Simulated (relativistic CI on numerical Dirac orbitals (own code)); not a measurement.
## Electric-dipole lines of Mt9+

Computed by Dirac-Coulomb-Breit CI, separate exchange-only KLI orbitals for each configuration, model QED (radiative potential, 1s self-energy scaled to tabulated hydrogen-like ionisation energies), unscaled Slater integrals (own radial code, finite nucleus).

Configuration list (outside the closed core [Xe] 4f14 5d10): 5f¹⁴6s²6p⁶, 5f¹⁴6s²6p⁵6d, 5f¹³6s²6p⁶6d, 5f¹⁴6s²6p⁵6f, 5f¹³6s²6p⁶7s, 5f¹⁴6s²6p⁵7s, 5f¹⁴6s6p⁶6d, 5f¹³6s²6p⁶5g, 5f¹⁴6s²6p⁵6g, 5f¹³6s²6p⁶7p, 5f¹⁴6s²6p⁵7p, 5f¹⁴6s6p⁶6f, 5f¹³6s²6p⁶6f, 5f¹³6s²6p⁶7d, 5f¹⁴6s²6p⁵7d, 5f¹³6s²6p⁶8s, 5f¹⁴6s²6p⁵8s, 5f¹⁴6s6p⁶6g, 5f¹⁴6p⁶6d², 5f¹⁴6p⁵6d³, 5f¹³6p⁶6d³, 5f¹⁴6p⁵6d²6f, 5f¹³6p⁶6d²7s, 5f¹⁴6p⁵6d²7s. Double excitations out of closed p, d and f shells are left out; levels of such configurations are missing from the list, as are those of other unlisted configurations, and high levels can miss mixing partners. Some configurations lack a partner that the ground configuration has and come out too high, among them 5f¹³6s²6p⁶5g, 5f¹⁴6s²6p⁵6g, 5f¹³6s²6p⁶7p, 5f¹⁴6s²6p⁵7p, 5f¹³6s²6p⁶6f.

```csv
λ vac (nm),Lower,Upper,A (s⁻¹),log gf,S velocity/length
8.7719,5f¹⁴6s²6p⁶ ¹S0 [1],5f¹⁴6s²6p⁵7d ³D°1 [179],1.14e+12,0.59,0.63
9.1828,5f¹⁴6s²6p⁶ ¹S0 [1],5f¹³6s²6p⁶5g ¹P°1 [175],1.83e+12,0.84,0.67
14.279,5f¹⁴6s²6p⁶ ¹S0 [1],5f¹⁴6s²6p⁵6d ¹P°1 [46],4.24e+11,0.59,0.57
15.397,5f¹⁴6s²6p⁵6d ¹D°2 [7],5f¹⁴6s6p⁶6d ¹D2 [156],1.36e+11,0.38,0.81
15.489,5f¹⁴6s²6p⁵6d ³P°1 [3],5f¹⁴6s6p⁶6d ³D1 [133],1.54e+11,0.22,0.77
15.702,5f¹⁴6s²6p⁵6d ³F°3 [4],5f¹⁴6s6p⁶6d ³D2 [135],1.88e+11,0.54,0.88
15.723,5f¹⁴6s²6p⁵6d ³F°4 [6],5f¹⁴6s6p⁶6d ³D3 [149],1.77e+11,0.66,0.92
16.256,5f¹⁴6s²6p⁵6d ³D°3 [8],5f¹⁴6s6p⁶6d ³D3 [149],8.21e+10,0.36,0.85
19.232,5f¹⁴6s²6p⁶ ¹S0 [1],5f¹³6s²6p⁶6d ¹P°1 [29],2.22e+11,0.57,0.55
23.435,5f¹⁴6s²6p⁶ ¹S0 [1],5f¹⁴6s²6p⁵6d ¹P°1 [9],7.23e+10,0.25,0.39
24.818,5f¹³6s²6p⁶6d ³P°2 [10],5f¹³6s²6p⁶6f ³P2 [78],5.54e+10,0.41,0.92
25.093,5f¹³6s²6p⁶6d ³H°4 [17],5f¹³6s²6p⁶6f ³I5 [93],5.36e+10,0.75,0.91
25.272,5f¹³6s²6p⁶6d ³H°5 [11],5f¹³6s²6p⁶6f ³I6 [79],9.70e+10,1.08,0.91
25.334,5f¹³6s²6p⁶6d ³D°3 [12],5f¹³6s²6p⁶6f ³G4 [84],4.10e+10,0.55,0.91
25.368,5f¹³6s²6p⁶6d ¹G°4 [21],5f¹³6s²6p⁶6f ³I5 [93],4.35e+10,0.66,0.91
25.497,5f¹³6s²6p⁶6d ³D°3 [12],5f¹³6s²6p⁶6f ³D3 [83],5.15e+10,0.55,0.93
25.523,5f¹³6s²6p⁶6d ³G°4 [13],5f¹³6s²6p⁶6f ³H5 [85],6.70e+10,0.86,0.91
25.530,5f¹⁴6s²6p⁵6d ³P°1 [3],5f¹⁴6s²6p⁵6f ³D2 [51],4.68e+10,0.36,0.87
25.533,5f¹³6s²6p⁶6d ³G°4 [13],5f¹³6s²6p⁶6f ³G4 [84],4.56e+10,0.60,0.94
25.607,5f¹³6s²6p⁶6d ³G°3 [24],5f¹³6s²6p⁶6f ³H4 [99],6.90e+10,0.79,0.92
25.715,5f¹⁴6s²6p⁵6d ³D°2 [5],5f¹⁴6s²6p⁵6f ¹F3 [55],3.46e+10,0.38,0.95
25.926,5f¹⁴6s²6p⁵6d ³D°2 [5],5f¹⁴6s²6p⁵6f ³F3 [54],3.32e+10,0.37,0.92
25.961,5f¹⁴6s²6p⁵6d ³F°3 [4],5f¹⁴6s²6p⁵6f ³G4 [53],8.55e+10,0.89,0.98
26.732,5f¹⁴6s²6p⁵6d ³P°2 [45],5f¹⁴6s²6p⁵6f ³D3 [174],1.07e+11,0.91,0.81
27.019,5f¹³6s²6p⁶6d ³H°6 [14],5f¹³6s²6p⁶6f ³I7 [82],9.22e+10,1.18,0.90
27.132,5f¹³6s²6p⁶6d ³H°5 [27],5f¹³6s²6p⁶6f ³I6 [95],9.13e+10,1.12,0.90
27.298,5f¹³6s²6p⁶6d ³D°3 [19],5f¹³6s²6p⁶6f ¹G4 [90],5.04e+10,0.70,0.89
27.323,5f¹³6s²6p⁶6d ³F°3 [30],5f¹³6s²6p⁶6f ³G4 [101],6.54e+10,0.82,0.90
27.338,5f¹⁴6s²6p⁵6d ¹D°2 [7],5f¹⁴6s²6p⁵6f ¹F3 [55],4.46e+10,0.54,0.91
27.357,5f¹⁴6s²6p⁵6d ³F°4 [6],5f¹⁴6s²6p⁵6f ³G5 [52],8.70e+10,1.03,0.95
27.433,5f¹³6s²6p⁶6d ³G°4 [31],5f¹³6s²6p⁶6f ³H5 [102],7.41e+10,0.96,0.90
27.458,5f¹³6s²6p⁶6d ³G°5 [20],5f¹³6s²6p⁶6f ³H6 [89],7.21e+10,1.02,0.90
27.576,5f¹⁴6s²6p⁵6d ¹D°2 [7],5f¹⁴6s²6p⁵6f ³F3 [54],2.84e+10,0.35,0.84
27.624,5f¹⁴6s²6p⁵6d ³F°3 [47],5f¹⁴6s²6p⁵6f ³G4 [172],8.53e+10,0.94,0.95
28.179,5f¹⁴6s²6p⁵6d ³D°3 [8],5f¹⁴6s²6p⁵6f ³F4 [56],7.42e+10,0.90,0.93
30.487,5f¹⁴6s²6p⁵6d ¹P°1 [9],5f¹⁴6s²6p⁵6f ¹D2 [57],4.34e+10,0.48,0.98
33.917,5f¹³6s²6p⁶6d ³H°6 [14],5f¹³6s²6p⁶7p ³G5 [58],1.92e+10,0.56,0.87
34.562,5f¹⁴6s²6p⁵6d ³F°4 [6],5f¹⁴6s²6p⁵7p ³D3 [39],2.02e+10,0.40,0.84
41.709,5f¹³6s²6p⁶6d ³H°5 [11],5f¹³6s²6p⁶7p ³G4 [43],1.42e+10,0.52,0.84
43.672,5f¹⁴6s²6p⁵6d ³F°3 [4],5f¹⁴6s²6p⁵7p ³D2 [35],1.43e+10,0.31,0.78
45.154,5f¹³6s²6p⁶7p ³G4 [43],5f¹³6s²6p⁶7d ³H°5 [106],2.38e+10,0.90,0.99
53.522,5f¹³6s²6p⁶7s ³F°4 [32],5f¹³6s²6p⁶7p ³G5 [58],1.49e+10,0.85,0.96
66.209,5f¹³6s²6p⁶6f ³I7 [82],5f¹³6s²6p⁶5g ³K°8 [137],1.23e+10,1.14,0.98
66.481,5f¹⁴6s²6p⁵7p ³D3 [39],5f¹⁴6s²6p⁵7d ³F°4 [72],1.38e+10,0.92,0.93
66.724,5f¹³6s²6p⁶7p ³G5 [58],5f¹³6s²6p⁶7d ³H°6 [109],1.39e+10,1.08,0.94
```

Terms are leading LS components. Brackets give the number of a level in order of energy, since labels repeat. The list gives strong lines, with weight on those to low levels, among the lowest 189 of 1242 levels, so that lines to higher ones, which can be the strongest, are missing. Levels whose partners in the same complex of configurations lie outside the list can be far off, and so can their lines. Rates are taken at the computed energies, electric ones in the length gauge. A velocity-to-length ratio far from 1 marks an uncertain rate.

At this charge transitions that keep the count of f electrons are usually good to a few per cent. Levels and lines within the n = 5 or 6 shells can be off by up to 10 % or somewhat more, and those that change n by about 2 %, since core polarisation is missing. Levels that differ in their count of f electrons can be misplaced by several ten thousand cm⁻¹, since the correlation energy of f electrons is missing or only estimated; rates across such gaps can be off by orders of magnitude.

LS names give the leading component of a level, which can be under half, so a name can repeat, a term be missing and a line seem to break the LS rules.

The calculation behind this needed 3.4 s (wall time) on one thread of Arm Neoverse V2. The host was shared with other jobs.
